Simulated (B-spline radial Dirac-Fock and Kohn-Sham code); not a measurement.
Magnetic form factor of the 3d shell of Pa⁶⁶⁺

System: Pa⁶⁶⁺ in the configuration [Ar] 3d7.

The run's input, task.json:

```json
{"items": [{
  "Z": 91,
  "q": 66,
  "cfg": [[1, 0, 2], [2, 0, 2], [2, 1, 6], [3, 0, 2], [3, 1, 6], [3, 2, 7]],
  "A": 231,
  "rrms": 5.6995,
  "do": ["scatter"],
  "s": [0.0, 0.05, 0.1, 0.15, 0.2, 0.25, 0.3, 0.35, 0.4, 0.45, 0.5, 0.6, 0.7, 0.8, 0.9, 1.0, 1.1, 1.2, 1.4, 1.6, 1.8, 2.0, 2.5, 3.0, 3.5, 4.0, 5.0, 6.0],
  "pz": [0, 0.1, 0.2, 0.3, 0.4, 0.5, 0.6, 0.8, 1.0, 1.2, 1.4, 1.6, 1.8, 2.0, 2.5, 3.0, 4.0, 5.0, 7.0, 10.0, 15.0, 20.0, 30.0, 40.0, 60.0, 100.0],
  "hv_scatter": [1000, 2000, 5000, 8047.8, 10000, 100000, 200000, 1000000]
}]}
```

Launch: `python xray_run.py task.json out`

The computed values come from a radial finite-basis atomic code: Dirac-Fock densities. ⟨j_K⟩ is the integral of the 3d radial density with the spherical Bessel function j_K(4πsr), s = sin θ/λ.

```tsv
s (Å⁻¹)	⟨j0⟩	⟨j2⟩	⟨j4⟩
0	1.0000	0.0000	0.0000
0.05	0.9996	0.0002	0.0000
0.1	0.9985	0.0006	0.0000
0.15	0.9966	0.0014	0.0000
0.2	0.9940	0.0024	0.0000
0.25	0.9906	0.0038	0.0000
0.3	0.9865	0.0054	0.0000
0.35	0.9817	0.0073	0.0000
0.4	0.9761	0.0095	0.0000
0.45	0.9699	0.0120	0.0001
0.5	0.9629	0.0147	0.0001
0.6	0.9471	0.0209	0.0002
0.7	0.9287	0.0281	0.0003
0.8	0.9079	0.0361	0.0006
0.9	0.8849	0.0448	0.0009
1	0.8598	0.0542	0.0013
1.1	0.8330	0.0642	0.0019
1.2	0.8046	0.0745	0.0026
1.4	0.7438	0.0961	0.0046
1.6	0.6792	0.1178	0.0074
```

Radial moments of the shell: ⟨r²⟩ = 0.02050, ⟨r⁴⟩ = 0.0007065, ⟨r⁶⟩ = 3.679e-05 in powers of bohr.
